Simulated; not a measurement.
Reaction (cleavage of the Sb–Si bond): `[F][SbH][SiH3]` + CH₃OH → `C[O][SbH][F]` + SiH₄

Computed with an electronic-structure code on PBE0-D4/def2-TZVP structures; ΔE is electronic, products minus reactants. CCSD(T)/CBS adds triple-zeta CCSD(T) − MP2 to the extrapolated MP2 energy (def2 sets, frozen cores). This one scheme is used for every species. DFT in def2-TZVPP. Elements past krypton have def2 core potentials. For Sb outer-core shells are correlated without core-valence functions, which leaves a few kJ/mol of doubt a bond. Each species was taken in one conformer, which may not be the lowest.

`[F][SbH][SiH3]`:

```xyz
7

F     0.529   -1.349    2.009
Sb   -0.445   -1.613    0.364
Si   -0.274    0.875   -0.340
H     0.960   -1.949   -0.564
H     1.101    1.391   -0.122
H    -1.247    1.684    0.438
H    -0.624    0.961   -1.785
```

CH₃OH:

Z-matrix (Å, degrees):
```
C
O 1 1.409
H 1 1.097 2 112.4
H 1 1.090 2 107.0 3 -118.5
H 1 1.097 2 112.4 3 123.0
H 2 0.959 1 108.5 3 -61.6
```

`C[O][SbH][F]`:

Cartesian coordinates in Å:
```
C -0.364 0.841 -0.562
O 0.518 -0.198 -0.935
Sb 0.904 -1.661 0.271
F 1.453 -0.596 1.771
H 0.048 1.441 0.255
H -0.508 1.485 -1.433
H -1.340 0.450 -0.250
H -0.712 -1.762 0.883
```

SiH₄:

Z-matrix (Å, degrees):
```
Si
H 1 1.485
H 1 1.485 2 109.5
H 1 1.485 2 109.5 3 -120.0
H 1 1.485 2 109.5 3 120.0
```

| level | ΔE (kJ/mol) |
| --- | --- |
| PBE-D4 | -5.3 |
| B97M-V | -24.1 |
| PBE-QIDH | -7.0 |
| r2SCAN | -13.2 |
| r2SCAN0 | -6.0 |
| CAM-B3LYP | -20.5 |
| LC-ωPBE | -10.1 |
| RPA@PBE/def2-TZVPP | -22.3 |

(1) What does CCSD(T)/CBS give? (An estimate is asked.)

(2) What do rigid-rotor, harmonic-oscillator terms from PBE0-D4/def2-TZVP frequencies (298.15 K, 1 bar) make of the CCSD(T)/CBS value? (An estimate is asked.)

Largest T1 diagnostic among the species: 0.015.

Results:

(1) The calculation gave: -15.5 kJ/mol. The listed levels differ from it by 10.2, -8.6, 8.5, 2.3, 9.5, -5.0, 5.4, -6.8 kJ/mol.

(2) The calculation gave: ΔZPE = -7.7 kJ/mol, ΔH = -23.7 kJ/mol, ΔS = -30 J/(mol·K), ΔG = -14.7 kJ/mol.

From PBE to PBE0 (25 % exact exchange), in def2-TZVPP and without D4, ΔE moves by +4.7 kJ/mol. At CCSD(T), def2-SVP lies +4.2 kJ/mol from the extrapolated value and def2-TZVPP −1.4 kJ/mol.

CCSD(T)/CBS has its own doubt, a few kJ/mol and more with outer-core shells, so smaller differences from it don't rank the levels.

Wall times of runs on species here (5 to 8 atoms): CCSD(T)/def2-SVP single point (4 runs), 0.15 to 5.5 s each on 2 to 4 threads; PBE0-D4/def2-TZVPP single point (4 runs), 0.45 to 2.6 s each on 2 to 4 threads; LC-wPBE/def2-TZVPP single point, 1.5 s on 4 threads; B97M-V/def2-TZVPP single point (4 runs), 2 to 7.5 s each on 2 to 4 threads; CCSD(T)/def2-TZVPP single point (4 runs), 1 s to 2 min each on 2 to 4 threads; PBE0-D4/def2-TZVP vibrational analysis (4 runs), 9 s to 1.7 min each on 2 to 4 threads. The processor was Arm Neoverse V2 (where recorded). Some hosts were shared, and the program was a development build.
